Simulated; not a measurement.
The structure below was handed to an optimiser as a first guess. [GaH3Cl]−, start shape: square planar, trans Cl/H, H/H.

```xyz
5

Ga    -0.1431     0.0000     0.0000
Cl     2.1145     0.0000     0.0000
H     -0.1431     1.5420     0.0000
H     -1.6852     0.0000     0.0000
H     -0.1431    -1.5420     0.0000
```
Charge -1, spin multiplicity 1.

Method: PBE/def2-TZVPD, restricted.

After 11 energy evaluations the energy has fallen by 18.4 kcal/mol and it ends as a complex of GaH3 + Cl (closest contact Cl2···H3 3.1 Å, total charge -1). Against the intended bonding: No longer counted as bonds: Ga1–Cl2 (2.26 → 3.30 Å). The end point (C2v): first-order saddle, 424i cm⁻¹. The lowest imaginary mode moves mainly H4, H3, H5. The symmetry of the start probably held the run here.
Displaced along the imaginary mode, the structure relaxes by a further 38.1 kcal/mol and now the intended bonds are there, in a shape that is tetrahedral. Newly counted as bonds: Ga1–Cl2 (3.30 → 2.34 Å). The end point (C3v): minimum.

Final distances Ga1–Cl2 2.338 Å, Ga1–H3 1.613 Å, Ga1–H4 1.613 Å, Ga1–H5 1.613 Å; angles at Ga1 105, 105, 105, 113, 113, 113°.

At the first point: Which piece holds the charge is not read from the run. Bonds are judged by distance (1.2 times the sum of covalent radii, 1.32 for bridging hydrogen, 1.5 where pieces are held stiffly; atoms across a flat four-ring of two O, N, S or halogen bridges, and doubly bridged s-block atoms, are not joined).
